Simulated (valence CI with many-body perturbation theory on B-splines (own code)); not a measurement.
**E1 transitions of Mc34+**

Method: configuration interaction combined with many-body perturbation theory (CI+MBPT): three valence electrons over a frozen Dirac-Fock core [Xe] 4f14 5d10, a basis of 8 s, 8 p, 9 d, 9 f, 6 g, 3 h, 2 i functions for each j, with the one-electron correlation potential Σ1 (screened to all orders), the two-electron term Σ2, the three-electron term Σ3, Breit, model QED; selected single and double excitations, second order for the rest, scaled by the run's own slope (own B-spline code, finite nucleus).

No measured spectrum was set against this ion. As an estimate, large intervals hold to a few tenths of a per cent, small ones and those within an open d or f shell to about a per cent. The start configuration was taken from a lighter ion of the sequence.

Lines 1 to 50 of 183 in falling wavelength, among levels below 403910 cm⁻¹, chosen from the strongest by gf and those to the six lowest levels. Wavelengths and rates use the calculated energies. Electric multipoles are in the length gauge, E1 and E2 with the static RPA response of the core. Weak lines are less certain than strong ones. Lines between different terms over intervals too small for the method are left out, as are lines whose strength nearly cancels. Where a level lies close to another of its J and parity, the split of strength between their lines is uncertain. The highest levels of a list are the least certain.

Levels are named by their leading jj configuration (3d3/2^4 stands for four electrons in 3d with j = 3/2), which in mixed levels can hold well under half, so a name can repeat and another be missing. Letters in brackets count levels of one name in rising energy.

| λ vac (nm) | Upper | Lower | A (s⁻¹) | log gf | Branch % |
| --- | --- | --- | --- | --- | --- |
| 452.6 | (5f5/2 5f7/2 6s) J=13/2 | (5f7/2^3) J=11/2 | 3.83e+02 | -4.78 | 0.0 |
| 338.4 | (5f5/2 5f7/2 6s) J=11/2 [b] | (5f7/2^3) J=11/2 | 3.02e+02 | -5.21 | 0.0 |
| 326.0 | (5f5/2 5f7/2 6s) J=9/2 [a] | (5f5/2 5f7/2^2) J=7/2 [c] | 3.55e+02 | -5.25 | 0.1 |
| 271.1 | (5f5/2 5f7/2 6s) J=3/2 [b] | (5f7/2^3) J=3/2 | 1.46e+03 | -5.19 | 0.0 |
| 230.3 | (5f7/2^3) J=5/2 | (5f5/2 5f7/2 6s) J=7/2 [a] | 1.31e+03 | -5.20 | 4.2 |
| 208.5 | (5f7/2^3) J=7/2 | (5f5/2 5f7/2 6s) J=9/2 [b] | 2.11e+03 | -4.96 | 3.8 |
| 200.8 | (5f5/2 5f7/2^2) J=7/2 [c] | (5f5/2^2 6s) J=9/2 | 1.11e+04 | -4.27 | 49.1 |
| 191.0 | (5f5/2^2 6s) J=1/2 | (5f5/2 5f7/2^2) J=1/2 | 1.36e+04 | -4.83 | 6.7 |
| 174.9 | (5f5/2 5f7/2 6s) J=7/2 [b] | (5f5/2 5f7/2^2) J=9/2 [c] | 4.41e+03 | -4.79 | 0.2 |
| 166.1 | (5f5/2 5f7/2^2) J=7/2 [c] | (5f5/2^2 6s) J=7/2 | 2.73e+03 | -5.04 | 12.1 |
| 166.0 | (5f7/2^2 6s) J=7/2 | (5f7/2^3) J=5/2 | 3.95e+03 | -4.88 | 0.2 |
| 163.0 | (5f5/2 5f7/2 6s) J=9/2 [b] | (5f5/2 5f7/2^2) J=7/2 [b] | 2.28e+03 | -5.04 | 0.2 |
| 162.6 | (5f5/2^2 6s) J=9/2 | (5f5/2^2 5f7/2) J=9/2 [b] | 1.72e+03 | -5.17 | 1.2 |
| 161.3 | (5f5/2 5f7/2 6s) J=5/2 [a] | (5f5/2 5f7/2^2) J=7/2 [b] | 3.80e+03 | -5.05 | 0.4 |
| 149.9 | (5f5/2 5f7/2 6s) J=7/2 [b] | (5f5/2 5f7/2^2) J=7/2 [b] | 3.72e+03 | -5.00 | 0.2 |
| 145.6 | (5f5/2 5f7/2 6s) J=11/2 [a] | (5f5/2 5f7/2^2) J=11/2 [b] | 1.51e+03 | -5.24 | 0.6 |
| 140.3 | (5f5/2 5f7/2 6s) J=9/2 [a] | (5f5/2 5f7/2^2) J=11/2 [b] | 7.35e+03 | -4.66 | 2.3 |
| 139.4 | (5f5/2^2 6s) J=9/2 | (5f5/2^2 5f7/2) J=11/2 [b] | 2.95e+03 | -5.07 | 2.0 |
| 130.6 | (5f5/2 5f7/2 6s) J=5/2 [a] | (5f5/2 5f7/2^2) J=3/2 [b] | 7.32e+03 | -4.95 | 0.7 |
| 128.4 | (5f5/2 5f7/2 6s) J=11/2 [b] | (5f5/2 5f7/2^2) J=9/2 [c] | 6.77e+03 | -4.70 | 0.5 |
| 120.8 | (5f5/2 5f7/2 6s) J=5/2 [b] | (5f5/2 5f7/2^2) J=7/2 [b] | 1.21e+04 | -4.80 | 0.7 |
| 120.5 | (5f5/2 5f7/2 6s) J=9/2 [b] | (5f5/2 5f7/2^2) J=11/2 [b] | 1.44e+04 | -4.51 | 1.2 |
| 118.0 | (5f7/2^2 6s) J=13/2 | (5f7/2^3) J=11/2 | 6.29e+03 | -4.74 | 0.5 |
| 115.2 | (5f7/2^2 6s) J=9/2 | (5f7/2^3) J=11/2 | 3.81e+03 | -5.12 | 0.4 |
| 114.3 | (5f5/2^2 6s) J=7/2 | (5f5/2^2 5f7/2) J=5/2 [a] | 1.61e+02 | -6.60 | 0.4 |
| 111.4 | (5f5/2^2 6s) J=5/2 | (5f5/2^2 5f7/2) J=3/2 [b] | 1.28e+04 | -4.85 | 1.1 |
| 110.0 | (5f5/2 5f7/2 6s) J=9/2 [b] | (5f5/2 5f7/2^2) J=9/2 [b] | 9.62e+03 | -4.76 | 0.8 |
| 108.6 | (5f5/2 5f7/2 6s) J=3/2 [a] | (5f5/2 5f7/2^2) J=5/2 [b] | 7.83e+03 | -5.26 | 0.6 |
| 104.9 | (5f5/2 5f7/2 6s) J=7/2 [a] | (5f5/2 5f7/2^2) J=7/2 [a] | 5.40e+03 | -5.15 | 0.9 |
| 103.9 | (5f5/2 5f7/2 6s) J=7/2 [b] | (5f5/2 5f7/2^2) J=9/2 [b] | 7.59e+03 | -5.01 | 0.4 |
| 103.2 | (5f7/2^2 6s) J=9/2 | (5f7/2^3) J=9/2 | 6.91e+03 | -4.96 | 0.7 |
| 102.7 | (5f5/2 5f7/2 6s) J=5/2 [b] | (5f5/2 5f7/2^2) J=3/2 [b] | 1.46e+04 | -4.86 | 0.9 |
| 102.6 | (5f5/2^2 6s) J=7/2 | (5f5/2^2 5f7/2) J=9/2 [a] | 4.04e+03 | -5.29 | 10.3 |
| 102.2 | (5f7/2^2 6s) J=11/2 | (5f7/2^3) J=11/2 | 2.83e+04 | -4.27 | 1.0 |
| 102.1 | (5f5/2 5f7/2 6s) J=9/2 [a] | (5f5/2 5f7/2^2) J=9/2 [a] | 3.95e+03 | -5.21 | 1.2 |
| 101.3 | (5f5/2^2 6s) J=5/2 | (5f5/2^2 5f7/2) J=7/2 [b] | 8.90e+03 | -5.09 | 0.8 |
| 99.40 | (5f5/2 5f7/2 6s) J=9/2 [a] | (5f5/2^2 5f7/2) J=7/2 [c] | 6.04e+03 | -5.05 | 1.9 |
| 96.03 | (5f5/2 5f7/2 6s) J=9/2 [b] | (5f5/2 5f7/2^2) J=11/2 [a] | 5.51e+03 | -5.12 | 0.5 |
| 95.10 | (5f5/2 5f7/2 6s) J=3/2 [b] | (5f5/2 5f7/2^2) J=5/2 [b] | 2.53e+04 | -4.86 | 0.6 |
| 94.41 | (5f5/2 5f7/2 6s) J=11/2 [b] | (5f5/2 5f7/2^2) J=13/2 [b] | 6.00e+04 | -4.02 | 4.8 |
| 94.33 | (5f5/2^2 6s) J=3/2 | (5f5/2^2 5f7/2) J=5/2 [a] | 2.59e+03 | -5.86 | 0.4 |
| 93.09 | (5f7/2^2 6s) J=7/2 | (5f5/2 5f7/2^2) J=5/2 [c] | 2.01e+04 | -4.68 | 0.8 |
| 93.02 | (5f7/2^2 6s) J=13/2 | (5f7/2^3) J=15/2 | 9.95e+03 | -4.74 | 0.8 |
| 92.72 | (5f5/2^2 6s) J=9/2 | (5f5/2^2 5f7/2) J=9/2 [a] | 2.23e+03 | -5.54 | 1.5 |
| 92.03 | (5f7/2^2 6s) J=7/2 | (5f7/2^3) J=9/2 | 4.63e+04 | -4.33 | 1.9 |
| 91.65 | (5f5/2 5f7/2 6s) J=11/2 [b] | (5f5/2 5f7/2^2) J=11/2 [b] | 1.39e+04 | -4.68 | 1.1 |
| 91.21 | (5f5/2 5f7/2 6s) J=9/2 [b] | (5f5/2 5f7/2^2) J=9/2 [a] | 7.58e+03 | -5.02 | 0.6 |
| 89.02 | (5f5/2 5f7/2 6s) J=9/2 [b] | (5f5/2^2 5f7/2) J=7/2 [c] | 3.42e+04 | -4.39 | 2.8 |
| 88.57 | (5f5/2 5f7/2 6s) J=3/2 [a] | (5f5/2 5f7/2^2) J=5/2 [a] | 1.16e+04 | -5.26 | 0.9 |
| 88.56 | (5f5/2^2 6s) J=5/2 | (5f5/2^2 5f7/2) J=3/2 [a] | 8.55e+03 | -5.22 | 0.7 |

Problem. How does gf follow from A for the line at 452.6 nm?

Solution. gf = 1.4992 × (2J+1)_upper × A / σ², with σ = 22096 cm⁻¹ and 2J+1 = 14: gf = 1.64e-05.

The run behind this took 2.9 min (wall time) on one thread of Intel Xeon at 2.3 GHz. The host was shared, so the time is rough.
